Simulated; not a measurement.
Neutral copernicium, 112 electrons, occupied as [Rn] 5f14 6d10 7s2 (a chosen configuration; the ground configuration is not known). All-electron calculation, Dirac Kohn-Sham, PBE, spin-unpolarised, spherical densities, point nucleus. Program: a radial shooting solver on a logarithmic mesh with Libxc functionals.

Normalised radial functions P(r) = r R(r) (large component), r in bohr:

r,5f5/2,5f7/2,6d3/2
0.001178,0.0000,0.0000,0.0001
0.001903,0.0000,0.0000,0.0003
0.0031,0.0000,0.0000,0.0010
0.005011,0.0001,0.0000,0.0028
0.008162,0.0004,0.0002,0.0082
0.01319,0.0018,0.0013,0.0233
0.02132,0.0089,0.0071,0.0611
0.03473,0.0401,0.0343,0.1373
0.05612,0.1485,0.1338,0.2170
0.09143,0.4230,0.3966,0.1400
0.1478,0.7436,0.7238,-0.1866
0.2407,0.4640,0.4901,-0.2190
0.389,-0.6979,-0.6408,0.3471
0.6286,-1.3310,-1.3175,0.1754
1.024,-0.7410,-0.7685,-0.7100
1.655,-0.1634,-0.1800,-0.8059
2.696,-0.0119,-0.0145,-0.3657
4.357,-0.0002,-0.0003,-0.0828
7.098,0.0000,0.0000,-0.0072
11.47,0.0000,0.0000,-0.0001

5f5/2: eigenvalue -74.884 eV, 1 radial node at r = 0.299 bohr, <r> = 0.703 bohr, 90 % of the charge inside 1.06 bohr. 5f7/2: eigenvalue -68.579 eV, 1 radial node at r = 0.305 bohr, <r> = 0.720 bohr, 90 % of the charge inside 1.09 bohr. 6d3/2: eigenvalue -10.075 eV, 3 radial nodes at r = 0.115, 0.295, 0.692 bohr, <r> = 1.67 bohr, 90 % of the charge inside 2.54 bohr.

Time and hardware: the calculation behind this took 0.25 s (wall time) on one thread (processor not recorded).
